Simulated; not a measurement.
The numbers below are computed, except where a source is named.
Pu III, configuration [Rn] 5f5 7f1 (not the ground configuration). Code: a radial shooting solver on a logarithmic mesh with Libxc functionals. Model: Dirac Kohn-Sham, PBE, spin-unpolarised, spherical densities, finite nucleus; open shells fill j = l - 1/2 first; Fermi nuclear charge, rms radius 5.8948 fm. Some entries of the table are withheld. Estimate them.

orbital,occ.,eigenvalue (hartree),<1/r> (bohr^-1),r(max) (bohr)
1s1/2,2,-4479.461,127.3,0.007818
2s1/2,2,-844.1784,32.34,0.04700
2p1/2,2,-815.6334,32.34,0.03331
2p3/2,4,-659.0528,23.36,0.04250
3s1/2,2,-215.1828,(1),0.1328
3p1/2,2,-201.9627,11.66,0.1227
3p3/2,4,-165.6824,9.287,0.1409
3d3/2,4,-144.5336,9.191,0.1082
3d5/2,6,-137.2589,8.722,0.1130
4s1/2,2,-56.10876,5.039,0.2951
4p1/2,2,-50.06697,4.932,0.2907
4p3/2,4,-40.50548,4.116,0.3258
4d3/2,4,-30.83428,(2),0.3132
4d5/2,6,-29.08706,(3),0.3232
4f5/2,6,-16.36475,3.515,0.2735
4f7/2,8,-15.90092,3.453,0.2779
5s1/2,2,-13.18505,2.251,0.6099
5p1/2,2,-10.79341,2.140,0.6259
5p3/2,4,-8.47179,1.835,0.6979
5d3/2,4,-4.95110,1.614,0.7500
5d5/2,6,-4.60497,1.551,0.7734
6s1/2,2,-2.62046,0.9508,1.292
6p1/2,2,-1.91621,0.8468,(4)
6p3/2,4,-1.52835,0.7233,(5)
5f5/2,5,-0.92367,1.031,0.9740
5f7/2,0,-0.88233,1.005,0.9933
7f5/2,1,-0.15817,0.1338,(6)
7f7/2,0,-0.15727,0.1341,(7)

Answer. 
(1) 3s1/2 <1/r> (bohr^-1): 11.75
(2) 4d3/2 <1/r> (bohr^-1): 3.938
(3) 4d5/2 <1/r> (bohr^-1): 3.774
(4) 6p1/2 r(max) (bohr): 1.404
(5) 6p3/2 r(max) (bohr): 1.596
(6) 7f5/2 r(max) (bohr): 10.77
(7) 7f7/2 r(max) (bohr): 10.83

Cost: the calculation behind this took 0.31 s on one thread (processor not recorded).
